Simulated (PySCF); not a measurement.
Compound: C4H11ClSi2.
SMILES with atom numbers: `[CH3:1][Si@H:2]1[CH2:3][Si@H:4]([CH2:5][Cl:6])[CH2:7]1` (hydrogens: H8, H9, H10 on C1; H11 on Si2; H12, H13 on C3; H14 on Si4; H15, H16 on C5; H17, H18 on C7)

The same species was optimised twice, with GFN2-xTB and with PBE0-D3(BJ)/def2-SVP (PySCF), and the same property calculations (PySCF, gas phase) were run on both structures.

| coordinate | GFN2-xTB | PBE0-D3(BJ)/def2-SVP | change |
| --- | --- | --- | --- |
| C1–Si2 (Å) | 1.896 | 1.877 | -0.019 |
| Si4–C7 (Å) | 1.913 | 1.896 | -0.017 |
| C3–Si4 (Å) | 1.912 | 1.896 | -0.016 |
| Si2–C3 (Å) | 1.927 | 1.911 | -0.016 |
| Si2–C7 (Å) | 1.926 | 1.911 | -0.015 |
| Si4–C5 (Å) | 1.911 | 1.896 | -0.015 |
| C5–Cl6 (Å) | 1.781 | 1.796 | +0.015 |
| C3–Si4–C7 (°) | 88.8 | 92.7 | +3.9 |
| Si2–C3–Si4 (°) | 91.6 | 87.7 | -3.9 |
| Si2–C7–Si4 (°) | 91.6 | 87.7 | -3.9 |
| C3–Si2–C7 (°) | 88.0 | 91.8 | +3.8 |
| C3–Si4–C5 (°) | 112.7 | 111.8 | -0.9 |
| C5–Si4–C7 (°) | 112.4 | 111.8 | -0.6 |
| C1–Si2–C3 (°) | 113.3 | 113.8 | +0.5 |
| Si4–C5–Cl6 (°) | 109.2 | 109.0 | -0.2 |
| C3–Si4–C5–Cl6 (°) | -49 | -51 | -2 |

Rotational constants: A = 2765, B = 829.3, C = 756.3 MHz (GFN2-xTB) against A = 2724, B = 862.8, C = 787.3 MHz (PBE0-D3(BJ)/def2-SVP). Point groups within 0.08 Å: Cs and Cs. Atoms that the bonding makes alike are paired by their places after alignment.

On the GFN2-xTB structure: isotropic polarisability (au) 109.8 [wB97X-D/def2-SVPD]; HOMO (eV) -9.42 [wB97X-D/def2-SVPD]; LUMO (eV) 1.86 [wB97X-D/def2-SVPD]; dipole (D) 1.84 [wB97X-D/def2-SVPD]; HOMO (eV) -7.62 [PBE0/pcSseg-1]; LUMO (eV) 0.46 [PBE0/pcSseg-1]; dipole (D) 1.86 [PBE0/pcSseg-1]; GIAO shielding of C1 (ppm) 186.7 [PBE0/pcSseg-1]; GIAO shielding of Si2 (ppm) 359.1 [PBE0/pcSseg-1]; GIAO shielding of C3/C7 (mean) (ppm) 186.2 [PBE0/pcSseg-1]; GIAO shielding of Si4 (ppm) 357.8 [PBE0/pcSseg-1]; GIAO shielding of C5 (ppm) 152.5 [PBE0/pcSseg-1]; GIAO shielding of Cl6 (ppm) 947.3 [PBE0/pcSseg-1].

Task: What do these properties become on the PBE0-D3(BJ)/def2-SVP structure?

Result: 
```tsv
property	level	on GFN2-xTB	on PBE0-D3(BJ)/def2-SVP	change
isotropic polarisability (au)	wB97X-D/def2-SVPD	109.8	110.1	+0.3
HOMO (eV)	wB97X-D/def2-SVPD	-9.42	-9.28	+0.14
LUMO (eV)	wB97X-D/def2-SVPD	1.86	1.74	-0.12
dipole (D)	wB97X-D/def2-SVPD	1.84	1.82	-0.02
energy, GFN2-xTB geometry as zero (kcal/mol)	wB97X-D/def2-SVPD	0.0	-3.0	-3.0
HOMO (eV)	PBE0/pcSseg-1	-7.62	-7.50	+0.12
LUMO (eV)	PBE0/pcSseg-1	0.46	0.34	-0.12
dipole (D)	PBE0/pcSseg-1	1.86	1.84	-0.02
energy, GFN2-xTB geometry as zero (kcal/mol)	PBE0/pcSseg-1	0.0	-2.6	-2.6
GIAO shielding of C1 (ppm)	PBE0/pcSseg-1	186.7	183.5	-3.2
GIAO shielding of Si2 (ppm)	PBE0/pcSseg-1	359.1	359.0	-0.1
GIAO shielding of C3/C7 (mean) (ppm)	PBE0/pcSseg-1	186.2	189.0	+2.8
GIAO shielding of Si4 (ppm)	PBE0/pcSseg-1	357.8	360.8	+3.0
GIAO shielding of C5 (ppm)	PBE0/pcSseg-1	152.5	148.8	-3.7
GIAO shielding of Cl6 (ppm)	PBE0/pcSseg-1	947.3	939.5	-7.8
```

The heavy atoms differ by 0.060 Å rms after alignment (one structure mirrored). Among bonds between heavy atoms C1–Si2 changes most (-0.019 Å). Changes are differences of the printed values. Neither structure is proved a minimum here.

Conformer computed: `[CH3:1][Si@H:2]1[CH2:3][Si@H:4]([CH2:5][Cl:6])[CH2:7]1`: C3–Si4–C5–Cl6 -51°.

Note: wB97X-D ran without an empirical dispersion term, which enters the total energy and its gradient alone.

Wall-clock times with 18 atoms in the input: PBE0-D3(BJ)/def2-SVP geometry optimisation, 54 s; PBE0/pcSseg-1 NMR shielding (2 runs), 31 to 88 s each; TDDFT wB97X-D/def2-SVPD (2 runs), 2.5 to 4.5 min each. They ran on one thread of Arm Neoverse V2 or Intel Xeon at 2.5 GHz. Each time covers all that its run computed. The hosts were shared, so the times are rough.
